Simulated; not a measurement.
Effect of the nuclear size on neutral copernicium, [Rn] 5f14 6d10 7s2. Method: Dirac Kohn-Sham, exchange-only LDA, spin-unpolarised, spherical densities, finite nucleus; Fermi nuclear charge, rms radius 6.07 fm; computed with a radial shooting solver on a logarithmic mesh with Libxc functionals. The rms radius is varied about that value; shifts are against it.

| rms radius (fm) | total energy shift (eV) | density at nucleus (e/bohr^3) | 1s1/2 shift (meV) | 2s1/2 shift (meV) | 6s1/2 shift (meV) | 6p1/2 shift (meV) | 7s1/2 shift (meV) | 6d5/2 shift (meV) | 7p1/2 (empty) shift (meV) |
|---|---|---|---|---|---|---|---|---|---|
| 5.2276 | -704 | 4e+07 | -251000 | -53500 | -267 | -34.8 | -25.9 | 10.5 | 1.18 |
| 5.6648 | -340 | 3.713e+07 | -121000 | -25800 | -129 | -16.9 | -12.5 | 5.09 | 0.569 |
| 6.0716 | 0 | 3.482e+07 | 0.000 | 0.000 | 0.000 | 0.000 | 0.000 | 0.000 | 0.000 |
| 6.4541 | 322 | 3.29e+07 | 115000 | 24400 | 122 | 16.0 | 11.8 | -4.82 | -0.535 |
| 7.0916 | 861 | 3.014e+07 | 307000 | 65200 | 325 | 43.0 | 31.5 | -12.9 | -1.43 |

Slopes of the eigenvalues against <r^2> in GHz/fm^2, as finite differences over the two radii next to the reference (eigenvalue slopes, not the field-shift constants of lines): 1s1/2 5960000, 2s1/2 1270000, 6s1/2 6330, 6p1/2 831, 7s1/2 614, 6d5/2 -250, 7p1/2 (empty) -27.9.

Cost: 5 timed runs behind this took 0.17 to 0.21 s of wall time each (median 0.17 s), on one thread (processor not recorded).
